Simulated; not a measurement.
Numerical settings for neutral moscovium, [Rn] 5f14 6d10 7s2 7p3. Calculated with a radial shooting solver on a logarithmic mesh with Libxc functionals: Dirac Kohn-Sham, LDA (Slater exchange, Perdew-Wang correlation), spin-unpolarised, spherical densities, finite nucleus; open shells fill j = l - 1/2 first; Fermi nuclear charge, rms radius 6.1 fm (estimated from 0.836 A^(1/3) + 0.57 fm). The defaults (mesh step 0.008 in ln r, mesh end at 40 bohr or more with all orbitals vanishing there, Anderson mixing 0.5 over 9 steps, residual threshold near 1e-9 with the energy settled to 1e-9 hartree or 1e-11 of itself, here a cap of 80 iterations) give E = -50955.198 hartree and 7p3/2 at -2.784 eV in 15 iterations. Run on one thread of a shared host, so times are rough (Arm Neoverse N1): 0.29 s of CPU time, 0.29 s wall, 15 iterations on 2440 mesh points. Changes against that run (0 stands for a change within the tolerance of the run):

| setting | iterations | converged | E (mhartree) | e(7p3/2) (meV) | CPU (s) |
|---|---|---|---|---|---|
| mesh step in ln r 0.08 | 2 | no | diverged | - | 0.03 |
| mesh step in ln r 0.005 | 15 | yes | 0 | 0 | 0.45 |
| mesh step in ln r 0.2 | 4 | no | diverged | - | 0.01 |
| mesh end (bohr) 2 | 14 | level above zero | +2.72e+04 | +1.76e+05 | 0.2 |
| mesh end (bohr) 12 | 15 | yes | +0.188 | +20.9 | 0.27 |
| residual threshold 1e-13 | 23 | yes | 0 | 0 | 0.37 |
| residual threshold 1e-05 | 11 | yes | 0 | -0.0698 | 0.25 |
| mixing 0.2 | 17 | yes | 0 | 0 | 0.33 |
| linear mixing, mixing 1 | 80 | no | +1.36e+06 | +2.79e+03 | 5.5 |
| linear mixing, mixing 0.5 | 30 | yes | 0 | 0 | 0.44 |
| mixing history 20 | 17 | yes | 0 | 0 | 0.31 |
| iteration cap 8 | 8 | no | 0 | +1.32 | 0.17 |

Settled on a wrong energy, with an occupied level pushed above zero by the early mesh end: mesh end (bohr) 2 (+27.2 hartree). Apart from these: no run marked as converged misses the energy by more than 1 mhartree. A mesh that ends early acts as a hard wall.
